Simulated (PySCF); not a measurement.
# A single-point calculation

Ra(SH)2 (singlet). PySCF 2.14.0, RKS CAM-B3LYP, Ra CRENBL with ECP78, S def2-SVP, H def2-SVP; non-relativistic Hamiltonian with scalar-relativistic core potentials where named; density fitting; no spin-orbit coupling. Purpose: singlet excitations, Tamm-Dancoff CAM-B3LYP.

```python
mol = gto.M(atom='''
Ra    -1.72245     0.00000    -0.00000
S     -0.05869     0.37216     2.39747
H      1.16520     0.19847     1.82121
S     -0.05869    -0.37216    -2.39747
H      1.16520    -0.19847    -1.82121''',
    basis={'Ra': 'CRENBL', 'S': 'def2-SVP', 'H': 'def2-SVP'},
    ecp={'Ra': 'CRENBL'},
    charge=0, spin=0)
mf = dft.RKS(mol, xc='CAMB3LYP')
mf.grids.atom_grid = (50, 194)
mf = mf.density_fit()  # fitting sets: Ra AutoAux, S def2-universal-JKFIT, H def2-universal-JKFIT
mf.conv_tol = 1e-08; mf.max_cycle = 55
mf.kernel(dm0)  # dm0: converged density of the relaxed state
td = mf.TDA(); td.nstates = 8; td.kernel()
```

Run from Python with OMP_NUM_THREADS=2; the lines above give its settings. Where DIIS fails, smearing, a level shift and second-order steps follow.
It took 15 s on 2 threads of Intel(R) Xeon(R) 6975P-C (Granite Rapids), with other jobs on the host, from an already converged density.

Where do the frontier levels lie, over both spins?

HOMO -7.10 eV, LUMO -1.46 eV. 

What are the Mulliken charges and spins?


```csv
atom,charge (e),spin (e)
Ra1,0.946,0.000
S2,-0.530,0.000
H3,0.057,0.000
S4,-0.530,0.000
H5,0.057,0.000
```

Which singlet excitations follow (Tamm-Dancoff, 8 states)?


```json
{"state": "1", "eV": "3.33", "oscillator strength": "0.0525"}
{"state": "2", "eV": "3.33", "oscillator strength": "0.0000"}
{"state": "3", "eV": "3.53", "oscillator strength": "0.0545"}
{"state": "4", "eV": "3.72", "oscillator strength": "0.0363"}
{"state": "5", "eV": "4.69", "oscillator strength": "0.0004"}
{"state": "6", "eV": "4.70", "oscillator strength": "0.0208"}
{"state": "7", "eV": "4.71", "oscillator strength": "0.0284"}
{"state": "8", "eV": "4.71", "oscillator strength": "0.0004"}
```

The geometry was relaxed with PBE (Ra CRENBL with ECP78, S def2-SVP, H def2-SVP).
